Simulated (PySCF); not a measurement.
# What settings do to a single point of [Pb(OCH3)2]2+

The sound run of [Pb(OCH3)2]2+ (singlet; a saddle point, relaxed within its symmetry) uses PySCF 2.14.0, RKS B3LYP, Pb def2-SVP with ECP60, O def2-SVP, C def2-SVP, H def2-SVP; non-relativistic Hamiltonian with scalar-relativistic core potentials where named; density fitting; no spin-orbit coupling, grid (50, 194), threshold 1e-8 Eh and 55 cycles, at the relaxed geometry:

```xyz
11

Pb    0.0000    0.0000    0.0000
O     0.0000    0.0000    1.8911
C     0.0000    0.0000    3.5156
H    -1.0742    0.0000    3.7347
H     0.5371   -0.9303    3.7347
H     0.5371    0.9302    3.7347
O     0.0000    0.0000   -1.8911
C     0.0000    0.0000   -3.5156
H    -1.0742    0.0000   -3.7347
H     0.5371    0.9302   -3.7347
H     0.5371   -0.9303   -3.7347
```

There Pb1 has a Mulliken charge of 1.65 e and the dipole about the centre of mass is 0.00 D. Each run below changes one thing and starts from free metal ions and neutral atoms unless it says otherwise; with 55 cycles, smearing, a level shift and second-order steps follow where DIIS fails, and their cycles count. Energy shifts count from the sound run.

```
                                               change    outcome  cycles  energy shift (eV)  largest force component (eV/Å)  charge on Pb1 (e)  dipole about the centre of mass (D)
start from the bare core Hamiltonian, limit 73 cycles  converged      13             0.0000                            0.00               1.65                                 0.00
                                     threshold 0.0001  converged       8             0.0000                            0.01               1.65                                 0.00
```

Question: One further run converged with energy shift (eV) 0.0644, largest force component (eV/Å) 0.09, charge on Pb1 (e) 1.65, dipole about the centre of mass (D) 0.00. Which change was it?
A. grid (40, 110)
B. charge changed by -3, spin kept, limit 68 cycles
C. all coordinates × 1.05

Answer: A.

Question: And the other changes listed?

Answer: 
| change | outcome | cycles | energy shift (eV) | largest force component (eV/Å) | charge on Pb1 (e) | dipole about the centre of mass (D) |
| --- | --- | --- | --- | --- | --- | --- |
| all coordinates × 1.05 | converged | 10 | 0.54 | 1.53 | 1.56 | 0.00 |
| charge changed by -3, spin kept, limit 68 cycles | refused | – | – | – | – | – |

Forces carry noise of the integration grid, about 0.01 to 0.03 eV/Å.

Run times: 6 of the runs behind this (PySCF; inputs of 11 atoms) took 3.5 to 32 s of wall time each (median 5.1 s), on 2 threads of Arm Neoverse V2. The hosts were shared with other jobs.
